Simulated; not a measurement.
Isoelectronic series with 60 electrons, all held in the configuration [Kr] 4d10 4f13 5s1, which need not be the ground one along the series. All-electron calculation, Dirac Kohn-Sham, LDA (Slater exchange, Perdew-Wang correlation), spin-unpolarised, spherical densities, finite nucleus; open shells are shared between the two j in proportion to 2j + 1; Fermi nuclear charge, rms radius of each element as measured or else 0.836 A^(1/3) + 0.57 fm. Program: a radial shooting solver on a logarithmic mesh with Libxc functionals. Total energies (hartree) and orbital eigenvalues (eV) (* marks an orbital that is empty in some or all of the ions):

ion    E (hartree)     5p3/2*     5p1/2*      5s1/2      4f7/2      4f5/2
Tl21+  -20097.6832  -502.6910  -534.7674  -581.2048  -611.8517  -617.0048
Ac29+  -25378.5453  -835.2043  -898.0036  -959.5809  -1074.649  -1084.567
Bk37+  -31487.3028  -1244.215  -1356.736  -1434.561  -1648.689  -1665.871
Db45+  -38549.1969  -1730.362  -1921.115  -2016.119  -2331.768  -2359.432

Run times: 4 timed runs behind this took 0.13 to 0.15 s of wall time each, on one thread (processor not recorded).
